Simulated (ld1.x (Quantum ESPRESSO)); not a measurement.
## Ra: ultrasoft pseudisation with PBE, scalar-relativistic reference atom.

```
Element                 : radium
Generator               : ld1.x (Quantum ESPRESSO) 7.5
Type                    : ultrasoft
Functional              : PBE
Relativity              : scalar-relativistic
Frozen core             : [Xe] 4f14 5d10
Valence charge          : 10
Reference configuration : 6s2 6p6 6d0 7s0 7p0 (charge +2)
Partial waves           : 6s (bound): rcut 2.55, rcutus 3.00 bohr; 7s (bound, empty): rcut 2.55, rcutus 3.00 bohr; 6p (bound): rcut 2.60, rcutus 3.20 bohr; 7p (bound, empty): rcut 2.60, rcutus 3.20 bohr; 6d (bound, empty): rcut 3.00, rcutus 4.00 bohr; 6d channel at 4.35 Ry: rcut 3.00, rcutus 4.00 bohr
Local potential         : all-electron potential smoothed inside 3.90 bohr (lloc = -1)
Core correction         : Bessel-smoothed model core inside 2.00 bohr
Augmentation charge     : built from norm-conserving waves at rcut, not smoothed further
```

All-electron outer shells of the reference configuration (PBE, scalar-relativistic, ld1.x):

| shell | level (eV) | outermost node (bohr) | outermost maximum (bohr) |
| --- | --- | --- | --- |
| 5d | -81.59 | 0.46 | 0.88 |
| 6s | -47.24 | 0.86 | 1.53 |
| 6p | -28.66 | 0.98 | 1.82 |
| 7s | -12.59 | 1.97 | 3.62 |
| 6d | -11.67 | 1.22 | 2.68 |
| 7p | -8.62 | 2.44 | 4.53 |

Q: Is the overlap operator S = 1 + Σ q|β⟩⟨β| positive definite (Bessel basis up to 400 Ry)?

A: Barely: its lowest eigenvalue is 0.021 (s channel).

Test run stopped at test 1 of 7 (negative rho).

A Bessel basis up to 400 Ry misses an occupied level by 1.94 Ry, so cutoffs and ghosts were not judged. The potential misses its own reference levels by up to 11.8 eV, so it is not fit for use.

Timing: the calculation behind this needed 2.4 s on one thread (processor not recorded).
